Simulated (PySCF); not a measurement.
C$_{4}$H$_{9}$ (SMILES [CH2]C(C)C), doublet, geometry from GFN2-xTB. Base run: PBE/6-31G (PySCF).

Here is a job for PySCF.
```python
from pyscf import gto, scf, dft

mol = gto.M(
    atom='''
C     0.00343895    0.02707874    0.36145372
H     0.01593184   -0.10399431    1.46074042
C     0.00475813    1.46920007    0.05225443
H    -0.91648563    2.00955334   -0.04081729
H     0.92724045    2.01071965   -0.02101528
C     1.25810793   -0.66327342   -0.18430821
H     1.28125383   -0.59348488   -1.26953638
H     2.15523034   -0.19293024    0.21094343
H     1.26733551   -1.71452144    0.09490627
C    -1.26527340   -0.65633136   -0.15779662
H    -1.31206581   -0.58413275   -1.24212382
H    -1.27317201   -1.70816785    0.11918081
H    -2.15145821   -0.18308581    0.25810204
''',
    basis='6-31g',
    spin=1,
    verbose=4,
)

mf = dft.UKS(mol)
mf.xc = 'pbe'
mf.kernel()
mo_i, mo_e, stable_i, stable_e = mf.stability(internal=True, external=False, return_status=True, nroots=6, tol=1e-6)
print('internally stable:', stable_i, ' externally stable:', stable_e)
if not stable_i:
    umf = mf.copy()
    umf.scf_summary = {}
    umf.kernel(umf.make_rdm1(mo_i, mf.mo_occ))
mf.analyze()
```

The bond that is stretched is that between atoms 8 and 6. A test that says stable can miss a lower solution.

Each row names what was changed in the base input (with any setting that the change needs).

```tsv
change	ΔE vs base (mEh)	<S^2>	stability test says
base	0.000	0.753	internally stable (external not tested)
bond × 1.25	23.668	0.753	internally stable (external not tested)
bond × 1.5	67.130	0.753	internally stable (external not tested)
bond × 1.8	115.3	0.753	internally stable (external not tested)
bond × 2.2	163.1	0.753	internal instability
bond × 3.0	180.0	1.721	internally stable (external not tested)
```

On stretching, the SCF can end on different states; <S^2> shows the spin contamination of each.
